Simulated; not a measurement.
Isoelectronic series with 15 electrons, all held in the configuration [Ne] 3s2 3p3, which need not be the ground one along the series. All-electron calculation, scalar-relativistic Kohn-Sham, PBEsol, spin-polarised, spherical densities, finite nucleus; open shells are filled with parallel spins first (spin-orbit coupling, left out, can overturn this in heavy ions); Fermi nuclear charge, rms radius of each element as measured or else 0.836 A^(1/3) + 0.57 fm. Program: a radial shooting solver on a logarithmic mesh with Libxc functionals. Total energies (hartree) and mean radii <r> (bohr):

| ion | E (hartree) | 3p up | 3s down |
|---|---|---|---|
| Pt63+ | -13811.4706 | 0.1710 | 0.1735 |
| Hg65+ | -14623.4238 | 0.1658 | 0.1678 |
| Pb67+ | -15465.0868 | 0.1608 | 0.1623 |
| Po69+ | -16337.3253 | 0.1562 | 0.1572 |
| Rn71+ | -17240.9958 | 0.1517 | 0.1522 |
| Th75+ | -19147.8557 | 0.1435 | 0.1429 |
| U77+ | -20153.1835 | 0.1396 | 0.1386 |
| Pu79+ | -21195.1101 | 0.1360 | 0.1344 |
| Cm81+ | -22275.7517 | 0.1324 | 0.1303 |

Estimate the row of Ra73+.

Answer. E (hartree) -18177.5599; 3p up 0.1475; 3s down 0.1475.

Timing: 10 timed runs behind this took 0.18 to 0.19 s of wall time each (median 0.19 s), on one thread (processor not recorded).
